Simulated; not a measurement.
Computed with an electronic-structure code on PBE0-D4/def2-TZVP structures; ΔE is electronic, products minus reactants. CBS: MP2 limit from def2 TZ/QZ plus the TZ coupled-cluster correction, frozen cores. This one scheme is used for every species. Functionals use def2-TZVPP. B3LYP here is the variant with VWN-RPA as its local correlation; programs differ in this. HSE06 is defined as in plane-wave codes. Each species was taken in one conformer, which may not be the lowest.

Reaction (ligand exchange at the Si–C bond): `C=C[SiH2]N` + `BO` → `BO[SiH2]N` + `C=C`

```
             level  ΔE (kcal/mol)  difference from CCSD(T)/CBS
         r2SCAN-D4          -23.6                          0.7
            B97M-V          -24.4                         -0.1
           PBE0-D4          -22.0                          2.3
          B3LYP-D4          -24.2                          0.1
          BHLYP-D4          -25.9                         -1.6
           ωB97X-V          -23.9                          0.4
           ωB97M-V          -23.9                          0.4
              PBE0          -22.4                          1.9
             HSE06          -22.3                          2.0
RPA@PBE/def2-TZVPP          -23.8                          0.5
       HF/def2-SVP          -25.1                         -0.8
      MP2/def2-SVP          -22.1                          2.2
     HF/def2-TZVPP          -28.5                         -4.2
    MP2/def2-TZVPP          -24.2                          0.1
CCSD(T)/def2-TZVPP          -24.1                          0.2
    CCSD/CBS(def2)          -25.0                         -0.7
       CCSD(T)/CBS          -24.3                            0
```

Largest T1 diagnostic among the species: 0.014.

The D4 term adds +0.7 kcal/mol with B3LYP and +0.4 kcal/mol with PBE0; it sums over pairs of atoms, weighted by their polarisabilities, and B3LYP, whose exchange is more repulsive, gets the larger term. At CCSD(T), def2-SVP lies +2.3 kcal/mol from the extrapolated value and def2-TZVPP +0.2 kcal/mol. From BLYP to BHLYP (50 % exact exchange), in def2-TZVPP and without D4, ΔE moves by −2.2 kcal/mol.

CCSD(T)/CBS has its own doubt, a few kJ/mol and more with outer-core shells, so smaller differences from it don't rank the levels.

Wall times of runs on species here (5 to 11 atoms): CCSD(T)/def2-SVP single point (4 runs), 0.3 to 8 s each; PBE0-D4/def2-TZVPP single point (4 runs), 0.5 to 6.5 s each; r2SCAN-D4/def2-TZVPP single point (4 runs), 1.1 to 12 s each; B97M-V/def2-TZVPP single point (4 runs), 1.6 to 21 s each; PBE0-D4/def2-TZVP relaxation (4 runs), 2.9 to 64 s each; PBE0-D4/def2-TZVP vibrational analysis (4 runs), 12 s to 5.3 min each. They ran on 2 threads of AMD EPYC 7R13 or Arm Neoverse V2 (where recorded). Some hosts were shared, and the program was a development build.
